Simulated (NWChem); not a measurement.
System: C2H6InN; SMILES of its parts CC#N.[InH3]

```xyz
10

In    -0.0022     1.1424     0.0002
H     -1.2155     1.2814    -1.2383
H     -0.4715     1.2923     1.6684
H      1.6691     1.3619    -0.4294
C     -0.0189    -3.8951     0.0012
C      0.0124    -2.4466    -0.0002
N      0.0354    -1.2939    -0.0031
H     -0.5803    -4.2570    -0.8719
H     -0.5068    -4.2581     0.9170
H      1.0052    -4.2922    -0.0410
```
Atoms are numbered in this order, from 1.

Program: NWChem. Medium grid unless said otherwise, to which SCAN and Minnesota functionals are sensitive. Structure relaxed at the PBE0/def2-SVP level. Not confirmed as a minimum by frequencies. def2 effective core potentials on In; no spin-orbit coupling.

Order these by “highest occupied level (eV)”, lowest first: PBE/def2-SVP; M05-2X/def2-SVP; MPW1K/def2-SVP; B3LYP/def2-SVP; TPSSh/def2-SVP.

M05-2X/def2-SVP (-8.24), MPW1K/def2-SVP (-7.95), B3LYP/def2-SVP (-6.87), TPSSh/def2-SVP (-6.55), PBE/def2-SVP (-5.90)
